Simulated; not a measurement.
Reactions of `[F][Ga]([F])[SeH]`.

Gas-phase electronic energies from the program, PBE0-D4/def2-TZVP geometries. CCSD(T)/CBS is the MP2 limit (def2-TZVPP, def2-QZVPP) plus CCSD(T) − MP2 in def2-TZVPP, frozen cores. This one scheme is used for every species. For Ga, Se outer-core shells are correlated without core-valence functions, which leaves a few kJ/mol of doubt a bond. Scalar relativity is left out up to krypton. One conformer a species, not always the lowest.

**Question.** Order these by ΔE at CCSD(T)/CBS, lowest first. (Estimate.)
A. `[F][Ga]([F])[SeH]` + H₂ → `[F][GaH][F]` + H₂Se
B. `[F][Ga]([F])[SeH]` + `C[SeH]` → `C[Se][Ga]([F])[F]` + H₂Se
C. `[F][Ga]([F])[SeH]` + CH₃SH → `C[S][Ga]([F])[F]` + H₂Se
D. `[F][Ga]([F])[SeH]` + H₂O → `[OH][Ga]([F])[F]` + H₂Se
E. `[F][Ga]([F])[SeH]` + `OC1CC1` → `OC1([SeH])CC1` + `[F][GaH][F]`
F. `[F][Ga]([F])[SeH]` + CH₄ → `[CH3][Ga]([F])[F]` + H₂Se
G. `[F][Ga]([F])[SeH]` + H–F → `[F][Ga]([F])[F]` + H₂Se

**Answer.** B (-0.02 eV), C (+0.17 eV), G (+0.48 eV), D (+0.60 eV), A (+0.80 eV), F (+0.99 eV), E (+1.32 eV).

Largest T1 diagnostic: 0.015, for `[F][GaH][F]`.

Wall-clock times of runs on species here: PBE0-D4/def2-TZVP vibrational analysis (15 runs), 0.15 s to 3 min each. They ran on 2 to 4 threads of various AMD EPYC, Arm Neoverse and Intel Xeon processors (where recorded). Some shared hosts; development build.
